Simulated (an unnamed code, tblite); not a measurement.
Species of one formula, CH4B5N²⁻ (singlet), each relaxed with PBE0-D4/def2-SVPD in the unnamed code.

The xTB rows come from tblite. B3LYP takes the VWN-RPA correlation. Correlated methods freeze 7 core orbitals. A multiply charged anion in the gas phase is held together partly by the finite basis.

A: At CCSD(T)/def2-SVPD, MP2/def2-TZVPD, LDA (SPW92)/def2-TZVPD, PBE-D4/def2-TZVPD and others the highest occupied level of the charge -2 singlet lies above zero (up to 4.08 eV). The electron is either unbound and held by the finite basis, or the level is raised by self-interaction error. B: At CCSD(T)/def2-SVPD, MP2/def2-TZVPD, LDA (SPW92)/def2-TZVPD, PBE-D4/def2-TZVPD and others the highest occupied level of the charge -2 singlet lies above zero (up to 4.19 eV). The electron is either unbound and held by the finite basis, or the level is raised by self-interaction error.

Other spin states weren't relaxed.

A: [closo-1-(CN)B5H4]2- (CH4B5N²⁻)

```xyz
11

B    -0.5014   -0.9585   -0.3096
B     1.1078   -0.1118   -0.1623
B    -0.1782    0.1870    0.8718
B     0.3340   -0.3505   -1.6339
B    -0.3737    0.8261   -0.6663
C    -0.4762    0.5000    2.3296
N    -0.7066    0.7422    3.4570
H    -1.1788   -1.9754   -0.2104
H     2.3030   -0.1433    0.1086
H     0.5727   -0.6017   -2.8027
H    -0.9026    1.8860   -0.9818
```

B: [closo-2-(CN)B5H4]2- (CH₄B₅N²⁻)

```xyz
11

B    -0.498   -0.436   -0.021
B     1.273   -0.100    0.032
B     0.257    0.231    1.327
B     0.326    0.279   -1.302
B     0.070    1.276    0.025
C    -1.654   -1.447   -0.071
N    -2.538   -2.219   -0.109
H     2.427   -0.515    0.054
H     0.195    0.184    2.542
H     0.329    0.273   -2.519
H    -0.187    2.475    0.042
```

Estimate which lies lowest at each level, and how far above it the others are (kcal/mol).


```json
{"level": "GFN1-xTB", "A": "0.0", "B": "5.8"}
{"level": "GFN2-xTB", "A": "0.0", "B": "3.9"}
{"level": "HF/def2-SVPD", "A": "0.0", "B": "2.6"}
{"level": "HF/def2-TZVPD", "A": "0.0", "B": "2.6"}
{"level": "LDA (SPW92)/def2-TZVPD", "A": "0.0", "B": "3.6"}
{"level": "PBE-D4/def2-TZVPD", "A": "0.0", "B": "3.5"}
{"level": "r2SCAN-D4/def2-TZVPD", "A": "0.0", "B": "3.6"}
{"level": "B3LYP-D4/def2-TZVPD", "A": "0.0", "B": "3.2"}
{"level": "PBE0-D4/def2-TZVPD", "A": "0.0", "B": "3.1"}
{"level": "ωB97M-V/def2-TZVPD", "A": "0.0", "B": "2.4"}
{"level": "MP2/def2-SVPD", "A": "0.0", "B": "2.9"}
{"level": "MP2/def2-TZVPD", "A": "0.0", "B": "2.6"}
{"level": "CCSD/def2-SVPD", "A": "0.0", "B": "2.6"}
{"level": "CCSD(T)/def2-SVPD", "A": "0.0", "B": "2.8"}
```
Point groups (tolerance 0.1 Å): A C3v, B C2v.

Cost: timed runs behind this (inputs of 11 atoms), on Arm Neoverse V2. For example: PBE-D4/def2-TZVPD single point in the unnamed code (2 runs), 3.7 to 3.8 s each on 4 threads; PBE0-D4/def2-TZVPD single point in the unnamed code (2 runs), 4 to 4.9 s each on 4 threads; MP2/def2-TZVPD single point in the unnamed code (2 runs), 4.9 to 5.5 s each on 4 threads; wB97M-V/def2-TZVPD single point in the unnamed code (2 runs), 14 s each on 4 threads; CCSD(T)/def2-SVPD single point in the unnamed code (2 runs), 31 to 33 s each on 4 threads. The times give a sense of scale, and aren't a controlled comparison. The hosts were shared, and the unnamed code was a development build.
